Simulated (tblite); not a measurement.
C₅H₈OS₂Si.
Atom-mapped SMILES: `[CH3:1][S:2][c:3]1[cH:4][cH:5][c:6]([S:7][SiH3:8])[o:9]1` (hydrogens: H10, H11, H12 on C1; H13 on C4; H14 on C5; H15, H16, H17 on Si8)

Structure optimised with GFN2-xTB, isolated species.

Task: List the bond lengths, angles and torsions at this level.

Result: 
```
                     bond  length (Å)     order
                    C1–S2       1.818    single
                    S2–C3       1.748    single
                    C3–C4       1.364  aromatic
                    C4–C5       1.417  aromatic
                    C5–C6       1.362  aromatic
                    C6–S7       1.737    single
                   S7–Si8       2.162    single
                    C6–O9       1.359  aromatic
                    C3–O9       1.356  aromatic
   C1–H10, C1–H11, C1–H12       1.085    single
                   C4–H13       1.069    single
                   C5–H14       1.069    single
Si8–H15, Si8–H16, Si8–H17       1.455    single
```

Bonds in one row agree within 0.01 Å and their mean is given. Orders are formal, as drawn. A selection of angles:
```
    angle  degrees
 C1–S2–C3    100.1
 S2–C3–C4    129.9
 S2–C3–O9    119.5
 C4–C3–O9    110.6
 C3–C4–C5    106.2
 C4–C5–C6    106.1
 C5–C6–S7    132.0
 C5–C6–O9    110.7
 S7–C6–O9    117.3
C6–S7–Si8     96.8
 C3–O9–C6    106.4
```

Dihedral angles: C1–S2–C3–C4 180° (antiperiplanar); C5–C6–S7–Si8 180° (antiperiplanar).

S2 (sulfide sulfur) is bent (angle 100.1°). The 3 C–S bonds span 1.737 Å (C6–S7, drawn single) to 1.818 Å (C1–S2, drawn single), a spread of 0.081 Å. The 3 C–C bonds span 1.362 Å (C5–C6, aromatic) to 1.417 Å (C4–C5, aromatic), a spread of 0.055 Å. Of the pairs four or more bonds apart, O9···H12 is among the closest relative to their van der Waals radii: 2.69 Å, 99 % of the sum of Bondi's values. The 5-membered ring C3–C4–C5–C6–O9 has internal angles of 106.1° to 110.7°; it is planar, 0.00 Å rms from its mean plane, widest ring torsion 0°. The 9 heavy atoms lie in one plane (0.002 Å rms). Si8 (SiH3 silicon) is distorted tetrahedral (angles from 101.4° to 113.0°).

Point group: Cs (every atom within 0.08 Å of its image). GFN2-xTB frequencies show an imaginary mode (28i cm⁻¹), so the point is no minimum at that level. 3 starts were optimised and ended at 0.00, 0.66 and 3.57 kcal/mol (GFN2-xTB); the lowest of these is shown.

The numbers are calculated, not measured.

Wall times with 17 atoms in the input: GFN2-xTB geometry optimisation, 0.61 s; GFN2-xTB harmonic vibrations run, 0.84 s. They ran on one thread of Arm Neoverse V1. Each time covers all that its run computed. The hosts were shared, so the times are rough.
